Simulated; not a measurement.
`N[SiH]` + `CO[Si](O)(Cl)Br` → `N[Si]Br` + `CO[SiH](O)Cl`  (redistribution)

Isolated molecules relaxed with PBE0-D4/def2-TZVP; ΔE leaves out vibrations. CBS: MP2 limit from def2 TZ/QZ plus the TZ coupled-cluster correction, frozen cores. This one scheme is used for every species. DFT in def2-TZVPP. B3LYP here is the variant with VWN-RPA as its local correlation; programs differ in this. For Br outer-core shells are correlated without core-valence functions, which leaves a few kJ/mol of doubt a bond. Scalar relativity is left out up to krypton. One conformer a species, not always the lowest.

`N[SiH]`:

Z-matrix (Å, degrees):
```
N
Si 1 1.707
H 1 1.008 2 126.3
H 1 1.008 2 121.7 3 -180.0
H 2 1.532 1 94.1 3 -0.0
```

`CO[Si](O)(Cl)Br`:

```xyz
10

C    -0.004    1.444    0.821
O    -0.627    0.289    0.294
Si    0.055   -0.819   -0.659
O    -1.013   -1.977   -1.013
Cl    0.653   -0.007   -2.419
Br    1.827   -1.655    0.374
H     0.856    1.175    1.442
H     0.327    2.109    0.019
H    -0.738    1.965    1.435
H    -1.335   -2.525   -0.295
```

`N[Si]Br`:

```xyz
5

N    -0.671   -0.103   -0.080
Si    0.588    0.831   -0.739
Br    2.282    0.069    0.583
H    -0.587   -0.770    0.673
H    -1.612   -0.026   -0.436
```

`CO[SiH](O)Cl`:

Z-matrix (Å, degrees):
```
C
O 1 1.411
H 1 1.095 2 111.2
H 1 1.094 2 111.2 3 121.5
H 1 1.090 2 107.9 3 -119.1
Si 2 1.623 1 126.5 3 -65.0
Cl 6 2.059 2 108.1 1 -50.2
O 6 1.621 2 109.2 1 -171.5
H 6 1.472 2 113.4 1 69.1
H 8 0.959 6 118.6 2 55.2
```

Q: Is it downhill or uphill in electronic energy at CCSD(T)/CBS, and by how much? (Best estimate.)

A: Computed: Downhill: ΔE = -46.0 kJ/mol.

Q: What do these levels give: PBE-D4, r2SCAN-D4, B3LYP-D4, ωB97M-V, HF/def2-TZVPP, SCS-MP2/def2-TZVPP, CCSD(T)/def2-TZVPP, HF/def2-QZVPP, SCS-MP2/def2-QZVPP, HF/CBS(def2), MP2/CBS(def2), CCSD/CBS(def2)? (Estimate.)

A: the program gave: PBE-D4 -50.3, r2SCAN-D4 -49.8, B3LYP-D4 -50.4, ωB97M-V -48.4, HF/def2-TZVPP -52.9, SCS-MP2/def2-TZVPP -46.6, CCSD(T)/def2-TZVPP -44.7, HF/def2-QZVPP -53.0, SCS-MP2/def2-QZVPP -47.3, HF/CBS(def2) -53.0, MP2/CBS(def2) -47.2, CCSD/CBS(def2) -46.2 kJ/mol.

Largest T1 diagnostic among the species: 0.015.

The D4 term adds +6.7 kJ/mol with B3LYP and +3.7 kJ/mol with PBE0; it sums over pairs of atoms, weighted by their polarisabilities, and B3LYP, whose exchange is more repulsive, gets the larger term. In def2-TZVPP, CCSD(T) changes the Hartree–Fock value by +8.2 kJ/mol (the triples alone add +0.2 kJ/mol) and MP2 changes it by +6.9 kJ/mol.

Wall times of runs on species here (5 to 10 atoms): PBE-D4/def2-TZVPP single point (4 runs), 1 to 5.5 s each on 2 to 4 threads, plus one NVIDIA H100 GPU for one of the runs; B97M-V/def2-TZVPP single point (2 runs), 2.2 to 3.9 s each on 2 to 4 threads; r2SCAN-D4/def2-TZVPP single point (4 runs), 1.6 to 7 s each on 2 to 4 threads, plus one NVIDIA H100 GPU for one of the runs; MP2/def2-QZVPP single point (3 runs), 3.5 to 7.5 s each on 2 to 4 threads, plus one NVIDIA H100 GPU for 2 of the runs; PBE0-D4/def2-TZVP vibrational analysis (2 runs), 22 to 29 s each on 2 to 4 threads; CCSD(T)/def2-QZVPP single point, 30 s on 2 threads. They ran on AMD EPYC 7R13 or Arm Neoverse V1. The hosts and some GPUs were shared, and the program was a development build.
